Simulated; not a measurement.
The numbers below are computed, except where a source is named.
The rutherfordium ion Rf4+ is in [Rn] 5f14. Code: a radial shooting solver on a logarithmic mesh with Libxc functionals. Model: scalar-relativistic Kohn-Sham, PBEsol, spin-polarised, spherical densities, finite nucleus; Fermi nuclear charge, rms radius of each element as measured or else 0.836 A^(1/3) + 0.57 fm. Open shells are filled with parallel spins first. One electron is removed from 5d, 6s, 5f, 6p in turn, with full relaxation. Which removal costs least, and what does each cost?

Answer. 5f 65.675 eV; 6p 78.728 eV; 6s 124.35 eV; 5d 218.74 eV. The 5f electron leaves first.

Run times: 5 timed runs behind this needed 0.36 to 0.37 s of wall time each (median 0.36 s), on one thread (processor not recorded).
